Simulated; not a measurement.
The numbers below are computed, except where a source is named.
Pu XVII, 78 electrons, occupied as [Xe] 4f14 5d10 (the NIST ground configuration). Level of theory: Dirac Kohn-Sham, PBE, spin-unpolarised, spherical densities, finite nucleus; Fermi nuclear charge, rms radius 5.8948 fm (a radial shooting solver on a logarithmic mesh with Libxc functionals).

Unscreened Slater integrals over Kohn-Sham orbitals (hartree). Large and small components are both included.

integral           value
F0(5d5/2,5d5/2)   1.1154
F2(5d5/2,5d5/2)  0.59550
F4(5d5/2,5d5/2)  0.40942
F0(5d5/2,5d3/2)   1.1299
F2(5d5/2,5d3/2)  0.60225
G2(5d5/2,5d3/2)  0.60025
G4(5d5/2,5d3/2)  0.41274
F0(5d5/2,5p3/2)   1.1710
F2(5d5/2,5p3/2)  0.62139
G1(5d5/2,5p3/2)  0.78322
G3(5d5/2,5p3/2)  0.49770
F0(5d5/2,5p1/2)   1.2182
G3(5d5/2,5p1/2)  0.45945
F0(5d3/2,5d3/2)   1.1453
F2(5d3/2,5d3/2)  0.61062
F0(5d3/2,5p3/2)   1.1887
F2(5d3/2,5p3/2)  0.63385
G1(5d3/2,5p3/2)  0.80421
G3(5d3/2,5p3/2)  0.51161
F0(5d3/2,5p1/2)   1.2393
G1(5d3/2,5p1/2)  0.76649
F0(5p3/2,5p3/2)   1.2390
F2(5p3/2,5p3/2)  0.66972
F0(5p3/2,5p1/2)   1.2985
G2(5p3/2,5p1/2)  0.65973
F0(5p1/2,5p1/2)   1.3731

Time and hardware: the calculation behind this took 0.17 s of wall time on one thread (processor not recorded).
